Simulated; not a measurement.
A set of 12 reactions (redistribution), with CCSD(T)/CBS values in kJ/mol:

| reaction | ΔE |
| --- | --- |
| `[SiH3][Al]1[CH2][GaH]1` + `O[SiH]1C[SiH2]O1` → `[SiH3][SiH]1C[SiH2]O1` + `[OH][Al]1[CH2][GaH]1` | -5.1 |
| `CBO[SiH2]C` + `[OH][Al]([F])[ZnH]` → `C[BH][Al]([OH])[F]` + `C[SiH2][O][ZnH]` | 130.6 |
| `CC(Cl)[SiH2]O` + `F/C=C/[SiH3]` → `O[SiH2]/C=C/F` + `CC([SiH3])Cl` | 6.7 |
| `[F][GeH]([F])[SiH3]` + `O[Si@H]1O[C@H]1F` → `F[C@H]1O[Si@H]1[SiH3]` + `[OH][GeH]([F])[F]` | 73.9 |
| `BC[SiH2][SiH3]` + `CNBO` → `BC[SiH2]O` + `CNB[SiH3]` | 33.3 |
| `F[SiH2]S[SiH2]F` + `C[SiH2]OP` → `C[SiH2]S[SiH2]F` + `F[SiH2]OP` | -17.5 |
| `CS[CH2][GaH2]` + `C=CC#C[SeH]` → `C=CC#[C][GaH2]` + `CSC[SeH]` | -36.7 |
| `C[Te][SiH2]N` + `O[SiH2]N[SiH](O)F` → `C[Te][SiH](O)F` + `N[SiH2]N[SiH2]O` | 22.0 |
| `C[O][Al]([CH3])[SiH3]` + `OB(O)Cl` → `C[O][Al]([CH3])[OH]` + `OB([SiH3])Cl` | 5.5 |
| `C[O][Al]([CH3])[SiH3]` + `C=C[SiH]([SiH3])Cl` → `C=[CH][Al]([CH3])[SiH3]` + `CO[SiH]([SiH3])Cl` | 36.4 |
| `BC[SiH2][SiH3]` + `BCCl` → `BCB` + `[SiH3][SiH2]CCl` | 6.8 |
| `[BH2][GaH][O]C` + `[OH][Al]1[CH2][NH]1` → `[BH2][Al]1[CH2][NH]1` + `C[O][GaH][OH]` | 66.2 |

Program: an electronic-structure code. Geometries: PBE0-D4/def2-TZVP. ΔE: electronic, gas phase. CCSD(T)/CBS is the MP2 limit (def2-TZVPP, def2-QZVPP) plus CCSD(T) − MP2 in def2-TZVPP, frozen cores. Double bonds are as drawn, so ΔE can hold a change between cis and trans. Functionals use def2-TZVPP. B3LYP here is the variant with VWN-RPA as its local correlation; programs differ in this. Elements past krypton have def2 core potentials. For Ga, Ge, Se, Te outer-core shells are correlated without core-valence functions, which leaves a few kJ/mol of doubt a bond. Scalar relativity is left out up to krypton. One conformer a species, not always the lowest. Close contacts that the SMILES don't draw, and that count in the energies: Ga···S 2.54 Å in `CS[CH2][GaH2]`.

Question: Give the mean, mean absolute and largest difference (level minus CCSD(T)/CBS, kJ/mol) for: PBE-D4, PBE0-D4, ωB97M-V, B2PLYP, PBE, B3LYP, HF/def2-TZVPP, MP2/def2-TZVPP, SCS-MP2/def2-TZVPP, CCSD/def2-TZVPP, CCSD(T)/def2-TZVPP, MP2/def2-QZVPP, SCS-MP2/def2-QZVPP, HF/CBS(def2). (Best estimate.)

Answer: Computed: 
```tsv
level	mean	mean absolute	largest
PBE-D4	2.3	6.7	-14.2
PBE0-D4	3.1	5.1	13.7
ωB97M-V	1.9	2.3	11.5
B2PLYP	0.0	1.4	5.5
PBE	2.2	6.4	-14.3
B3LYP	1.2	2.8	11.5
HF/def2-TZVPP	-0.5	5.9	-28.4
MP2/def2-TZVPP	-0.9	1.6	-3.5
SCS-MP2/def2-TZVPP	-1.8	1.9	-4.7
CCSD/def2-TZVPP	-0.4	1.7	-5.2
CCSD(T)/def2-TZVPP	-0.5	1.7	-6.2
MP2/def2-QZVPP	-0.8	1.6	-4.9
SCS-MP2/def2-QZVPP	-1.8	2.0	-5.2
HF/CBS(def2)	-1.0	5.7	-29.3
```

The largest T1 diagnostic in the set is 0.016, for `[BH2][Al]1[CH2][NH]1` (customary mark 0.02).

CCSD(T)/CBS is a level of theory with its own doubt, and the functionals carry their triple-zeta basis error, so these figures describe this set and don't rank the functionals.

Wall times of runs on species here (6 to 14 atoms): PBE-D4/def2-TZVPP single point (46 runs), 1.1 to 15 s each on 2 to 4 threads, plus one NVIDIA H100 GPU for one of the runs; B97M-V/def2-TZVPP single point (36 runs), 3.2 to 29 s each on 2 to 4 threads; wB97M-V/def2-TZVPP single point (46 runs), 3.6 to 30 s each on 2 to 4 threads, plus one NVIDIA H100 GPU for one of the runs; CCSD(T)/def2-QZVPP single point, 30 s on one NVIDIA H100 GPU, with 2 threads; PBE0-D4/def2-TZVP relaxation (46 runs), 7.5 s to 2.7 min each on 2 to 4 threads, plus one NVIDIA H100 GPU for 3 of the runs; PBE0-D4/def2-TZVP vibrational analysis (36 runs), 44 s to 4 min each on 2 to 4 threads, plus one NVIDIA H100 GPU for 2 of the runs. They ran on various AMD EPYC, Arm Neoverse and Intel Xeon processors (where recorded). Some hosts and some GPUs were shared, and the program was a development build.
